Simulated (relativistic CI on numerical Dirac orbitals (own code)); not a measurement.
## Line list: Electric-dipole lines, Sg⁴⁵⁺

Computed by Dirac-Coulomb-Breit CI, separate exchange-only KLI orbitals for each configuration, QED by a radiative potential, unscaled Slater integrals (own radial code, finite nucleus).

Configuration list (outside the closed core [Kr]): 4d10 4f14 5s, 4d10 4f14 5p, 4d10 4f14 5d, 4d10 4f13 5s2, 4d10 4f14 5f, 4d10 4f12 5s 5p2, 4d10 4f14 5g, 4d10 4f13 5s 5p, 4d10 4f13 5p2, 4d10 4f12 5s2 5p, 4d10 4f12 5s 5d2, 4d10 4f13 5p 5d, 4d10 4f14 6s, 4d10 4f13 5s 5d, 4d9 4f14 5s2, 4d10 4f12 5s2 5d. Levels of other configurations are missing.

```csv
λ vac (Å),Lower,Upper,A (s⁻¹),log gf,S velocity/length
22.703,4d10 4f13 5s2 2F°_5/2 [5],4d9 4f14 5s2 2D_3/2 [151],7.62e+12,0.37,0.84
25.919,4d10 4f13 5s2 2F°_7/2 [4],4d9 4f14 5s2 2D_5/2 [94],5.62e+12,0.53,0.82
35.061,4d10 4f13 5s 5p 4D_7/2 [6],4d10 4f13 5s 5d 4F°_7/2 [60],2.30e+12,0.53,1.00
35.219,4d10 4f13 5s 5p 4D_7/2 [6],4d10 4f13 5s 5d 2H°_9/2 [59],1.83e+12,0.53,1.02
35.319,4d10 4f13 5s 5p 2G_7/2 [12],4d10 4f13 5s 5d 2G°_7/2 [88],1.85e+12,0.44,1.00
35.342,4d10 4f13 5s 5p 2G_7/2 [8],4d10 4f13 5s 5d 2G°_7/2 [65],2.26e+12,0.53,1.00
35.348,4d10 4f13 5s 5p 4G_5/2 [11],4d10 4f13 5s 5d 4H°_7/2 [75],2.55e+12,0.58,1.02
35.397,4d10 4f13 5s 5p 2G_9/2 [7],4d10 4f13 5s 5d 4G°_9/2 [64],1.78e+12,0.52,1.00
35.400,4d10 4f13 5s 5p 2G_7/2 [8],4d10 4f13 5s 5d 4G°_9/2 [64],1.92e+12,0.56,1.03
35.447,4d10 4f13 5p2 2F°_7/2 [16],4d10 4f13 5p 5d 2F_7/2 [133],4.65e+12,0.85,0.95
35.465,4d10 4f13 5p2 2F°_5/2 [17],4d10 4f13 5p 5d 2F_5/2 [158],3.44e+12,0.59,0.95
35.467,4d10 4f13 5s 5p 4D_7/2 [6],4d10 4f13 5s 5d 4P°_5/2 [56],2.32e+12,0.42,1.02
35.488,4d10 4f13 5s 5p 2D_5/2 [9],4d10 4f13 5s 5d 2F°_5/2 [63],2.93e+12,0.52,1.01
35.644,4d10 4f13 5s 5p 2G_7/2 [12],4d10 4f13 5s 5d 2H°_9/2 [83],3.81e+12,0.86,1.02
35.676,4d10 4f13 5s 5p 2G_9/2 [7],4d10 4f13 5s 5d 4H°_11/2 [62],3.86e+12,0.95,1.03
35.682,4d10 4f13 5p2 2F°_7/2 [16],4d10 4f13 5p 5d 2G_9/2 [131],4.46e+12,0.93,0.97
35.708,4d10 4f13 5p2 2F°_5/2 [17],4d10 4f13 5p 5d 4H_7/2 [154],4.24e+12,0.81,0.97
35.754,4d10 4f13 5p2 2F°_7/2 [16],4d10 4f13 5p 5d 2D_5/2 [130],4.43e+12,0.71,0.97
35.757,4d10 4f13 5s 5p 2D_5/2 [9],4d10 4f13 5s 5d 2P°_3/2 [61],3.91e+12,0.48,1.03
35.950,4d10 4f13 5s 5p 2G_7/2 [8],4d10 4f13 5s 5d 2H°_9/2 [59],1.09e+12,0.32,1.02
36.140,4d10 4f14 5p 2P°_1/2 [2],4d10 4f14 5d 2D_3/2 [10],3.14e+12,0.39,1.02
40.771,4d10 4f13 5s 5p 4G_11/2 [18],4d10 4f13 5p2 4G°_11/2 [169],1.58e+12,0.67,1.02
40.969,4d10 4f13 5s 5p 4D_7/2 [6],4d10 4f13 5p2 2G°_7/2 [41],9.64e+11,0.29,1.01
41.387,4d10 4f13 5s2 2F°_7/2 [4],4d10 4f13 5s 5p 2F_7/2 [25],2.79e+12,0.76,1.01
41.410,4d10 4f13 5s2 2F°_5/2 [5],4d10 4f13 5s 5p 2F_5/2 [33],2.80e+12,0.63,1.01
41.411,4d10 4f13 5s 5p 4D_7/2 [6],4d10 4f13 5p2 4F°_9/2 [36],1.43e+12,0.56,1.00
41.623,4d10 4f13 5s 5p 2G_9/2 [7],4d10 4f13 5p2 2G°_9/2 [43],8.21e+11,0.33,1.01
41.693,4d10 4f13 5s2 2F°_5/2 [5],4d10 4f13 5s 5p 2G_7/2 [32],2.72e+12,0.75,1.01
41.743,4d10 4f13 5s2 2F°_7/2 [4],4d10 4f13 5s 5p 2G_9/2 [24],2.73e+12,0.85,1.01
41.849,4d10 4f13 5s 5p 2F_7/2 [25],4d10 4f13 5p2 2F°_7/2 [176],2.29e+12,0.68,1.02
41.864,4d10 4f13 5s2 2F°_7/2 [4],4d10 4f13 5s 5p 2D_5/2 [23],2.44e+12,0.58,0.96
41.920,4d10 4f13 5s2 2F°_5/2 [5],4d10 4f13 5s 5p 2D_3/2 [31],2.49e+12,0.42,0.96
42.159,4d10 4f13 5s 5p 2G_9/2 [7],4d10 4f13 5p2 2H°_11/2 [38],1.30e+12,0.62,1.01
42.163,4d10 4f13 5s 5p 2G_7/2 [12],4d10 4f13 5p2 2H°_9/2 [46],1.30e+12,0.54,1.01
42.440,4d10 4f14 5s 2S_1/2 [1],4d10 4f14 5p 2P°_3/2 [3],1.94e+12,0.32,0.99
42.816,4d10 4f13 5s 5p 2G_7/2 [32],4d10 4f13 5p2 2G°_9/2 [192],2.36e+12,0.81,1.01
42.871,4d10 4f13 5s 5p 2G_9/2 [24],4d10 4f13 5p2 4G°_11/2 [169],2.31e+12,0.88,1.00
56.781,4d10 4f14 5d 2D_3/2 [10],4d10 4f14 5f 2F°_5/2 [34],1.21e+12,0.55,1.01
64.134,4d10 4f14 5d 2D_5/2 [15],4d10 4f14 5f 2F°_7/2 [35],9.49e+11,0.67,1.01
64.795,4d10 4f13 5s 5p 4F_9/2 [22],4d10 4f13 5s 5d 4G°_11/2 [91],6.53e+11,0.69,1.01
64.878,4d10 4f13 5s 5p 4G_11/2 [18],4d10 4f13 5s 5d 4H°_13/2 [86],7.92e+11,0.84,1.01
64.884,4d10 4f13 5s 5p 2G_9/2 [28],4d10 4f13 5s 5d 2H°_11/2 [107],7.90e+11,0.78,1.01
66.217,4d10 4f13 5p2 4F°_9/2 [36],4d10 4f13 5p 5d 4G_11/2 [152],7.54e+11,0.77,0.93
66.893,4d10 4f14 5p 2P°_3/2 [3],4d10 4f14 5d 2D_5/2 [15],7.50e+11,0.48,1.00
67.306,4d10 4f13 5s 5p 2G_9/2 [24],4d10 4f13 5s 5d 2H°_11/2 [96],6.25e+11,0.71,1.00
```

Terms are leading LS components. Brackets give the number of a level in order of energy, since labels repeat. The list gives strong lines, with weight on those to low levels, among the lowest 200 of 1620 levels, so that lines to higher ones, which can be the strongest, are missing. Levels whose partners in the same complex of configurations lie outside the list can be far off, and so can their lines. Rates are taken at the computed energies, electric ones in the length gauge. A velocity-to-length ratio far from 1 marks an uncertain rate.

At this charge energies of transitions that change n are usually good to better than 1 %, and those within a shell (Δn = 0) to a few per cent.

LS names give the leading component of a level, which can be under half, so a name can repeat, a term be missing and a line seem to break the LS rules.

Time and hardware: the calculation behind this took 4 s on one thread (processor not recorded).
